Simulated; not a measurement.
`N=C(F)[SiH](N)Cl`. Total charge 0; spin multiplicity 1.

```xyz
10

N     1.765    0.505   -0.332
C     0.765    0.889    0.307
F     0.785    1.993    1.092
Si   -0.877   -0.055    0.287
N    -0.705   -1.160   -0.975
Cl   -1.090   -0.846    2.179
H     2.582    1.103   -0.192
H    -2.037    0.838    0.107
H    -1.415   -1.821   -1.237
H     0.226   -1.447   -1.237
```

List the harmonic frequencies (cm⁻¹, unscaled) at PBE0-D4/def2-TZVP. (Best estimate.)

Computed: 48, 107, 173, 225, 257, 337, 380, 419, 497, 553, 677, 721, 844, 884, 928, 932, 1031, 1244, 1562, 1771, 2272, 3480, 3603, 3713.

Is this a minimum?

Yes, all 24 modes are real.

Give the ideal-gas thermochemistry at 298.15 K and 1 bar (rigid rotor, harmonic oscillator; point group C1, symmetry number 1).

Zero-point energy 159.5 kJ/mol; H(298) − E = 182.7 kJ/mol; entropy 370.9 J/(mol·K), of which translation 169.2, rotation 118.4, vibration 83.2; G(298) − E = 72.1 kJ/mol. Modes under 100 cm⁻¹ are hindered rotations or soft bends, so the harmonic entropy is rough.

Wall-clock times of runs on this molecule (10 atoms): PBE0-D4/def2-TZVP relaxation, 28 s; PBE0-D4/def2-TZVP vibrational analysis, 96 s. They ran on 4 threads of Intel Xeon 6975P-C. The hosts were shared with other jobs. The program was a development build.
